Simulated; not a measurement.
All-electron atom: the zirconium ion Zr4+ in [Ar] 3d9.5 4s2 4p6 4d0.5 (fractional occupations, a model configuration). Method: Dirac Kohn-Sham, LDA (Slater exchange, VWN5 correlation), spin-unpolarised, spherical densities, finite nucleus; open shells fill j = l - 1/2 first; Fermi nuclear charge, rms radius 4.2694 fm; computed with a radial shooting solver on a logarithmic mesh with Libxc functionals.

Spin-orbit splittings of the eigenvalues, e(l+1/2) - e(l-1/2), with zeta = 2 splitting/(2l+1) and mean radii in bohr:

\begin{tabular}{lrrrrr}
shell & occ. & splitting (eV) & zeta (eV) & <r> j=l-1/2 & <r> j=l+1/2 \\ \hline
2p & 6 & 85.70 & 57.13 & 0.1387 & 0.1431 \\
3p & 6 & 13.84 & 9.228 & 0.4529 & 0.4633 \\
3d & 9.5 & 2.555 & 1.022 & 0.4454 & 0.4489 \\
4p & 6 & 2.050 & 1.367 & 1.274 & 1.300 \\
4d & 0.5 & 0.2405 & 0.09620 & 1.650 & 1.659 \\
5p & 0 & 0.4493 & 0.2996 & 2.960 & 3.004 \\
\end{tabular}

The run behind this took 0.15 s of wall time on one thread of Arm Neoverse N1. The host was shared with other jobs, which can slow a run.
